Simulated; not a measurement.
Rf32+, configuration [Kr] 4d10 4f14 5s2 5p(1/2: 2, 3/2: 3) 5d(3/2: 4, 5/2: 1) (not the ground configuration).

Method: Dirac Kohn-Sham, PBE, spin-unpolarised, spherical densities, finite nucleus; Fermi nuclear charge, rms radius 5.95 fm (estimated from 0.836 A^(1/3) + 0.57 fm); computed with a radial shooting solver on a logarithmic mesh with Libxc functionals.

Energy parts (eV):
| part | energy |
|---|---|
| total | -1041168.52 |
| kinetic | 1385155.24 |
| electron-nucleus | -2717952.35 |
| Hartree | 306996.46 |
| exchange-correlation | -15367.86 |

Orbitals (lengths in bohr, moments of r in powers of bohr; <r^-3> diverges for s and p1/2):
1s1/2: occ. 2; eigenvalue (eV) -158096.9; <r^4> 9.894e-08
2s1/2: occ. 2; eigenvalue (eV) -31799.29; <r^4> 0.00001250
2p1/2: occ. 2; eigenvalue (eV) -30890.45; <r^4> 6.791e-06
2p3/2: occ. 4; eigenvalue (eV) -23698.18; <r^-3> 55720; <r^4> 0.00001645
3s1/2: occ. 2; eigenvalue (eV) -9039.157; <r^4> 0.0004434
3p1/2: occ. 2; eigenvalue (eV) -8608.890; <r^4> 0.0003648
3p3/2: occ. 4; eigenvalue (eV) -6896.135; <r^-3> 14650; <r^4> 0.0006904
3d3/2: occ. 4; eigenvalue (eV) -6222.650; <r^-3> 2638; <r^4> 0.0004222
3d5/2: occ. 6; eigenvalue (eV) -5904.216; <r^-3> 1869; <r^4> 0.0005009
4s1/2: occ. 2; eigenvalue (eV) -3136.591; <r^4> 0.008338
4p1/2: occ. 2; eigenvalue (eV) -2932.483; <r^4> 0.008163
4p3/2: occ. 4; eigenvalue (eV) -2452.549; <r^-3> 4205; <r^4> 0.01410
4d3/2: occ. 4; eigenvalue (eV) -2132.489; <r^-3> 733.8; <r^4> 0.01360
4d5/2: occ. 6; eigenvalue (eV) -2048.602; <r^-3> 504.1; <r^4> 0.01560
4f5/2: occ. 6; eigenvalue (eV) -1629.397; <r^-3> 134.8; <r^4> 0.01311
4f7/2: occ. 8; eigenvalue (eV) -1605.114; <r^-3> 124.0; <r^4> 0.01396
5s1/2: occ. 2; eigenvalue (eV) -1398.092; <r^4> 0.1080
5p1/2: occ. 2; eigenvalue (eV) -1307.653; <r^4> 0.1166
5p3/2: occ. 3; eigenvalue (eV) -1157.755; <r^-3> 1356; <r^4> 0.1817
5d3/2: occ. 4; eigenvalue (eV) -1019.180; <r^-3> 226.8; <r^4> 0.2138
5d5/2: occ. 1; eigenvalue (eV) -993.4099; <r^-3> 157.1; <r^4> 0.2369

The highest occupied level is 5d5/2 at -993.41 eV. Summed over all electrons, <r^2> = 7.507 bohr^2, which gives a Langevin (diamagnetic) susceptibility term of -5.95 x 10^-6 cm^3/mol. The density falls to 0.001 e/bohr^3 at r = 1.39 bohr. The electron density at the nucleus is 1.719e+07 e/bohr^3.

Timing: the run behind this took 0.2 s on one thread (processor not recorded).
